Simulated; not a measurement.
Ionisation ladder of californium, from Cf XXIII to Cf XLIV. Each ion is in the ground configuration listed by NIST, and IE = E(next ion) - E(this ion). Calculated with a radial shooting solver on a logarithmic mesh with Libxc functionals: scalar-relativistic Kohn-Sham, r2SCAN, spin-polarised, spherical densities, finite nucleus; open shells are filled with parallel spins first (spin-orbit coupling, left out, can overturn this in heavy ions); meta-GGA in the generalised Kohn-Sham scheme; Fermi nuclear charge, rms radius 5.84 fm (estimated from 0.836 A^(1/3) + 0.57 fm).

[
 {"species": "Cf XXIII", "configuration": "[Xe] 4f14 5d8", "E (hartree)": "-32750.6961", "IE, Delta-SCF (eV)": "604.76", "-e(HOMO) (eV)": "589.92", "HOMO": "5d down", "<r> HOMO (bohr)": "0.703", "IE, NIST (eV)": "597", "kind": "theory", "error (eV)": "+7.8"},
 {"species": "Cf XXIV", "configuration": "[Xe] 4f14 5d7", "E (hartree)": "-32728.4715", "IE, Delta-SCF (eV)": "635.45", "-e(HOMO) (eV)": "620.54", "HOMO": "5d down", "<r> HOMO (bohr)": "0.696", "IE, NIST (eV)": "630", "kind": "theory", "error (eV)": "+5.5"},
 {"species": "Cf XXV", "configuration": "[Xe] 4f14 5d6", "E (hartree)": "-32705.1190", "IE, Delta-SCF (eV)": "666.11", "-e(HOMO) (eV)": "651.30", "HOMO": "5d down", "<r> HOMO (bohr)": "0.690", "IE, NIST (eV)": "662", "kind": "theory", "error (eV)": "+4.1"},
 {"species": "Cf XXVI", "configuration": "[Xe] 4f14 5d5", "E (hartree)": "-32680.6398", "IE, Delta-SCF (eV)": "708.80", "-e(HOMO) (eV)": "693.26", "HOMO": "5d up", "<r> HOMO (bohr)": "0.684", "IE, NIST (eV)": "695", "kind": "theory", "error (eV)": "+13.8"},
 {"species": "Cf XXVII", "configuration": "[Xe] 4f14 5d4", "E (hartree)": "-32654.5920", "IE, Delta-SCF (eV)": "741.04", "-e(HOMO) (eV)": "725.39", "HOMO": "5d up", "<r> HOMO (bohr)": "0.679", "IE, NIST (eV)": "744", "kind": "theory", "error (eV)": "-3.0"},
 {"species": "Cf XXVIII", "configuration": "[Xe] 4f14 5d3", "E (hartree)": "-32627.3591", "IE, Delta-SCF (eV)": "773.56", "-e(HOMO) (eV)": "757.79", "HOMO": "5d up", "<r> HOMO (bohr)": "0.673", "IE, NIST (eV)": "778", "kind": "theory", "error (eV)": "-4.4"},
 {"species": "Cf XXIX", "configuration": "[Xe] 4f14 5d2", "E (hartree)": "-32598.9313", "IE, Delta-SCF (eV)": "806.30", "-e(HOMO) (eV)": "790.46", "HOMO": "5d up", "<r> HOMO (bohr)": "0.668", "IE, NIST (eV)": "814", "kind": "theory", "error (eV)": "-7.7"},
 {"species": "Cf XXX", "configuration": "[Xe] 4f14 5d1", "E (hartree)": "-32569.3003", "IE, Delta-SCF (eV)": "839.01", "-e(HOMO) (eV)": "823.27", "HOMO": "5d up", "<r> HOMO (bohr)": "0.662", "IE, NIST (eV)": "847", "kind": "theory", "error (eV)": "-8.0"},
 {"species": "Cf XXXI", "configuration": "[Xe] 4f14", "E (hartree)": "-32538.4672", "IE, Delta-SCF (eV)": "1033.3", "-e(HOMO) (eV)": "1016.5", "HOMO": "5p", "<r> HOMO (bohr)": "0.609", "IE, NIST (eV)": "1010", "kind": "theory", "error (eV)": "+23.3"},
 {"species": "Cf XXXII", "configuration": "[Kr] 4d10 4f14 5s2 5p5", "E (hartree)": "-32500.4947", "IE, Delta-SCF (eV)": "1068.2", "-e(HOMO) (eV)": "1051.7", "HOMO": "5p down", "<r> HOMO (bohr)": "0.606", "IE, NIST (eV)": "1050", "kind": "theory", "error (eV)": "+18.2"},
 {"species": "Cf XXXIII", "configuration": "[Kr] 4d10 4f14 5s2 5p4", "E (hartree)": "-32461.2397", "IE, Delta-SCF (eV)": "1102.4", "-e(HOMO) (eV)": "1086.3", "HOMO": "5p down", "<r> HOMO (bohr)": "0.602", "IE, NIST (eV)": "1090", "kind": "theory", "error (eV)": "+12.4"},
 {"species": "Cf XXXIV", "configuration": "[Kr] 4d10 4f14 5s2 5p3", "E (hartree)": "-32420.7261", "IE, Delta-SCF (eV)": "1150.7", "-e(HOMO) (eV)": "1133.5", "HOMO": "5p up", "<r> HOMO (bohr)": "0.598", "IE, NIST (eV)": "1120", "kind": "theory", "error (eV)": "+30.7"},
 {"species": "Cf XXXV", "configuration": "[Kr] 4d10 4f14 5s2 5p2", "E (hartree)": "-32378.4398", "IE, Delta-SCF (eV)": "1186.5", "-e(HOMO) (eV)": "1169.6", "HOMO": "5p up", "<r> HOMO (bohr)": "0.595", "IE, NIST (eV)": "1250", "kind": "theory", "error (eV)": "-63.5"},
 {"species": "Cf XXXVI", "configuration": "[Kr] 4d10 4f14 5s2 5p1", "E (hartree)": "-32334.8364", "IE, Delta-SCF (eV)": "1221.6", "-e(HOMO) (eV)": "1205.1", "HOMO": "5p up", "<r> HOMO (bohr)": "0.591", "IE, NIST (eV)": "1300", "kind": "theory", "error (eV)": "-78.4"},
 {"species": "Cf XXXVII", "configuration": "[Kr] 4d10 4f14 5s2", "E (hartree)": "-32289.9431", "IE, Delta-SCF (eV)": "1426.2", "-e(HOMO) (eV)": "1408.6", "HOMO": "5s", "<r> HOMO (bohr)": "0.541", "IE, NIST (eV)": "1420", "kind": "theory", "error (eV)": "+6.2"},
 {"species": "Cf XXXVIII", "configuration": "[Kr] 4d10 4f14 5s1", "E (hartree)": "-32237.5310", "IE, Delta-SCF (eV)": "1470.1", "-e(HOMO) (eV)": "1452.4", "HOMO": "5s up", "<r> HOMO (bohr)": "0.538", "IE, NIST (eV)": "1470", "kind": "theory", "error (eV)": "+0.1"},
 {"species": "Cf XXXIX", "configuration": "[Kr] 4d10 4f14", "E (hartree)": "-32183.5049", "IE, Delta-SCF (eV)": "1753.6", "-e(HOMO) (eV)": "1719.2", "HOMO": "4f", "<r> HOMO (bohr)": "0.301", "IE, NIST (eV)": "1620", "kind": "theory", "error (eV)": "+133.6"},
 {"species": "Cf XL", "configuration": "[Kr] 4d10 4f13", "E (hartree)": "-32119.0603", "IE, Delta-SCF (eV)": "1824.4", "-e(HOMO) (eV)": "1789.6", "HOMO": "4f down", "<r> HOMO (bohr)": "0.298", "IE, NIST (eV)": "1700", "kind": "theory", "error (eV)": "+124.4"},
 {"species": "Cf XLI", "configuration": "[Kr] 4d10 4f12", "E (hartree)": "-32052.0132", "IE, Delta-SCF (eV)": "1896.2", "-e(HOMO) (eV)": "1860.9", "HOMO": "4f down", "<r> HOMO (bohr)": "0.296", "IE, NIST (eV)": "1790", "kind": "theory", "error (eV)": "+106.2"},
 {"species": "Cf XLII", "configuration": "[Kr] 4d10 4f11", "E (hartree)": "-31982.3300", "IE, Delta-SCF (eV)": "1968.8", "-e(HOMO) (eV)": "1933.2", "HOMO": "4f down", "<r> HOMO (bohr)": "0.293", "IE, NIST (eV)": "1880", "kind": "theory", "error (eV)": "+88.8"},
 {"species": "Cf XLIII", "configuration": "[Kr] 4d10 4f10", "E (hartree)": "-31909.9779", "IE, Delta-SCF (eV)": "2042.3", "-e(HOMO) (eV)": "2006.2", "HOMO": "4f down", "<r> HOMO (bohr)": "0.291", "IE, NIST (eV)": "1960", "kind": "theory", "error (eV)": "+82.3"},
 {"species": "Cf XLIV", "configuration": "[Kr] 4d10 4f9", "E (hartree)": "-31834.9256", "IE, Delta-SCF (eV)": "2116.6", "-e(HOMO) (eV)": "2080.2", "HOMO": "4f down", "<r> HOMO (bohr)": "0.288", "IE, NIST (eV)": "2050", "kind": "theory", "error (eV)": "+66.6"}
]

Reference values: NIST Atomic Spectra Database (exp. = measured, semi-emp. = semi-empirical, theory = theoretical value adopted there). The ionisation energy per charge of the ion left behind rises most, in proportion, at Cf XXXI ([Xe] 4f14), from 27.967 to 33.332 eV. Open shells are spherical and high-spin; term and fine-structure splittings are not resolved. Spin-orbit splitting is averaged out at the scalar-relativistic level.

Timing: 23 timed runs behind this took 0.18 to 0.3 s of wall time each (median 0.25 s), on one thread (processor not recorded).
